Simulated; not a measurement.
Reactions of CH$_{7}$AlSi (`[CH3][AlH][SiH3]`).

Program: an electronic-structure code. Geometries: PBE0-D4/def2-TZVP. ΔE: electronic, gas phase. CBS: MP2 limit from def2 TZ/QZ plus the TZ coupled-cluster correction, frozen cores. This one scheme is used for every species. DFT in def2-TZVPP. def2 core potentials past Kr. For Ga, Ge, Se, Sn outer-core shells are correlated without core-valence functions, which leaves a few kJ/mol of doubt a bond. Scalar relativity is left out up to krypton. One conformer a species, not always the lowest.

| reaction | HF/CBS(def2) (kJ/mol) | PBE-D4 (kJ/mol) | CCSD/CBS(def2) (kJ/mol) | CCSD(T)/CBS(def2) (kJ/mol) |
| --- | --- | --- | --- | --- |
| `[CH3][AlH][SiH3]` + `F[CH]1[O][GeH2]1` → `F[C@@H]1[O][Ge@H]1[SiH3]` + `[CH3][AlH2]` | -18 | -17 | -21 | -22 |
| `[CH3][AlH][SiH3]` + `B[SiH2]OC` → `B[SiH2]OC[SiH3]` + `[CH3][AlH2]` | 23 | 37 | 26 | 26 |
| `[CH3][AlH][SiH3]` + H₂O → `[CH3][AlH][OH]` + SiH₄ | -158 | -123 | -141 | -140 |
| `[CH3][AlH][SiH3]` + `[NH2][AlH2]` → `[CH3][AlH][NH][AlH2]` + SiH₄ | -106 | -80 | -98 | -99 |
| `[CH3][AlH][SiH3]` + `CCC(=O)CC(C)=O` → `[CH3][AlH][SiH2]C` + `CC(=O)CC(C)=O` | -28 | -33 | -31 | -31 |
| `[CH3][AlH][SiH3]` + `[F][Ga]([F])[SeH]` → `[CH3][AlH][SiH2][SeH]` + `[F][GaH][F]` | 37 | 31 | 32 | 31 |
| `[CH3][AlH][SiH3]` + H₂S → `[SiH3][AlH][SH]` + CH₄ | -134 | -131 | -131 | -132 |
| `[CH3][AlH][SiH3]` + `C[S][Sn][OH]` → `C[S][Sn][O][SiH3]` + `[CH3][AlH2]` | -128 | -75 | -104 | -102 |
| `[CH3][AlH][SiH3]` + `N[SiH](O)Cl` → `N[SiH](Cl)O[SiH3]` + `[CH3][AlH2]` | -125 | -69 | -99 | -96 |
| `[CH3][AlH][SiH3]` + `O[SiH3]` → `[SiH3][O][AlH][SiH3]` + CH₄ | -189 | -160 | -174 | -173 |

Largest T1 diagnostic: 0.016, for `C[S][Sn][OH]`.

Wall-clock times of runs on species here (3 to 18 atoms): PBE-D4/def2-TZVPP single point (26 runs), 0.2 to 9 s each on 2 to 8 threads, plus one NVIDIA H100 GPU for 3 of the runs; PBE0-D4/def2-TZVP vibrational analysis (21 runs), 0.8 s to 3.7 min each on 2 to 8 threads, plus one NVIDIA H100 GPU for one of the runs. They ran on various AMD EPYC, Arm Neoverse and Intel Xeon processors (where recorded). Some hosts and some GPUs were shared, so the times are rough. The program was a development build.
